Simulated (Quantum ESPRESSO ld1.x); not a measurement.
Question: Coherent X-ray form factor from a spherical all-electron density. Method: scalar-relativistic Kohn-Sham, exchange-only LDA, spin-unpolarised, spherical densities, point nucleus; computed with ld1.x of Quantum ESPRESSO 7.5.

| sin(theta)/lambda (1/angstrom) | f0 (electrons) |
|---|---|
| 0.05 | 85.611 |
| 0.1 | 82.225 |
| 0.15 | 78.047 |
| 0.2 | 73.722 |
| 0.25 | 69.546 |
| 0.3 | 65.666 |
| 0.4 | 58.851 |
| 0.5 | 53.010 |
| 0.6 | 47.900 |
| 0.8 | 39.602 |
| 1 | 33.339 |
| 1.25 | 27.246 |
| 1.5 | 22.495 |
| 2 | 16.534 |

The species is in the configuration that NIST lists as its ground one. Which atom or ion scatters so?

Answer: The radium ion Ra+, [Rn] 7s1. Extrapolating in s^2 from the first two rows gives f0(0) = 86.7, near the electron count 87; among species with that count, the fall with angle is slower the higher Z, and the table is that of Z = 88; from so few rows the species is fixed only to a neighbour or two.

Cost: the run behind this took 0.74 s of wall time on one thread (processor not recorded).
